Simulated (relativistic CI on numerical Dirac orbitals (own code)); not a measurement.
# Level scheme of U87+

Calculated at this level of theory: Dirac-Coulomb-Breit CI, KLI orbitals optimised for each configuration, model QED (radiative potential, 1s self-energy scaled to tabulated hydrogen-like ionisation energies), unscaled Slater integrals (own radial code, finite nucleus).

CI space (outside the closed core 1s2): 2s²2p, 2s2p², 2p³, 2s²3s, 2p²3s, 2s²3p, 2p²3p, 2s²3d, 2p²3d, 2s2p3s, 2s2p3p, 2s2p3d, 2s²4s, 2s²4p, 2s²4d, 2s²4f. Levels of other configurations are missing.

The lowest level is 2s²2p ²P°1/2, with 100 % of that term; Hund's rules for 2s²2p give ²P° with J = 1/2, in agreement.

```
No.  Configuration  Term    J  E (10³ cm⁻¹)    %  Next component (%)  Landé g  jj configuration (%)
  1          2s²2p   ²P°  1/2             0  100                        0.581           2p1/2 (100)
  2          2s2p²    ⁴P  1/2          3290   47               33 ²S    1.952      2s 2p1/2^2 (100)
  3          2s²2p   ²P°  3/2         32987   99           1 2p³ ²P°    1.276            2p3/2 (99)
  4          2s2p²    ⁴P  3/2         35322   89                8 ²D    1.588  2s 2p1/2 2p3/2 (100)
  5          2s2p²    ²D  5/2         35671   65               35 ⁴P    1.271  2s 2p1/2 2p3/2 (100)
  6          2s2p²    ²D  3/2         36525   60               39 ²P    0.956  2s 2p1/2 2p3/2 (100)
  7          2s2p²    ²P  1/2         36527   68               32 ⁴P    1.276  2s 2p1/2 2p3/2 (100)
  8            2p³   ²P°  3/2         39881   49              27 ²D°    1.282            2p3/2 (99)
  9          2s2p²    ⁴P  5/2         68462   65               35 ²D    1.398      2s 2p3/2^2 (100)
 10          2s2p²    ²S  1/2         69676   67               21 ⁴P    1.901      2s 2p3/2^2 (100)
 11          2s2p²    ²P  3/2         69682   57               33 ²D    1.147      2s 2p3/2^2 (100)
 12            2p³   ⁴S°  3/2         72297   56              44 ²D°    1.414   2p1/2 2p3/2^2 (100)
 13            2p³   ²D°  5/2         72464  100                        1.137   2p1/2 2p3/2^2 (100)
 14            2p³   ²P°  1/2         73133  100                        0.581   2p1/2 2p3/2^2 (100)
 15            2p³   ²P°  3/2        105782   51              28 ²D°    1.270         2p3/2^3 (100)
 16          2s²3s    ²S  1/2        145512   98          1 2p²3s ²S    1.966               3s (98)
 17          2s²3p   ²P°  1/2        146553   97        1 2s2p3s ²P°    0.640            3p1/2 (97)
 18         2s2p3s   ⁴P°  1/2        147722   86              13 ²P°    2.343      2s 2p1/2 3s (99)
 19         2s2p3s   ⁴P°  3/2        147992   57              43 ²P°    1.494     2s 2p1/2 3s (100)
 20         2s2p3s   ²P°  1/2        148384   96               3 ⁴P°    0.634      2s 2p1/2 3s (99)
 21         2s2p3p    ⁴D  1/2        148593   72               22 ²P    0.234  2s 2p1/2 3p1/2 (100)
 22         2s2p3p    ⁴D  3/2        148858   38               36 ²D    1.049  2s 2p1/2 3p1/2 (100)
 23         2s2p3p    ⁴P  1/2        149450   44               32 ²S    1.865   2s 2p1/2 3p1/2 (99)
 24          2p²3s    ⁴P  1/2        151578   44               32 ²S    1.968       2p1/2^2 3s (98)
 25          2p²3p   ²P°  1/2        152367   46              37 ⁴D°    0.631    2p1/2^2 3p1/2 (98)
 26          2s²3p   ²P°  3/2        156297   99         1 2p²3p ²P°    1.308            3p3/2 (99)
 27          2s²3d    ²D  3/2        156874   98          1 2p²3d ²D    0.775            3d3/2 (98)
 28         2s2p3p    ⁴P  3/2        158497   32               26 ⁴D    1.377  2s 2p1/2 3p3/2 (100)
 29         2s2p3p    ²D  5/2        158776   41               39 ⁴D    1.284   2s 2p1/2 3p3/2 (96)
 30         2s2p3p    ²D  3/2        158852   41               26 ²P    1.224  2s 2p1/2 3p3/2 (100)
```

Energies count from the lowest computed level; ° marks odd parity. Filled j subshells are mostly left out of the jj labels.

The mean weight of the leading LS term, summed over parents, in these 30 levels is 69 %, and that of the leading jj configuration (from the same eigenvectors) 99 %, so the LS labels are nominal.

At this charge energies of transitions that change n are usually good to better than 1 %, and those within a shell (Δn = 0) to a few per cent.

LS names give the leading component of a level, which can be under half, so a name can repeat, a term be missing and a line seem to break the LS rules.

Cost: the calculation behind this took 0.38 s (wall time) on one thread (processor not recorded).
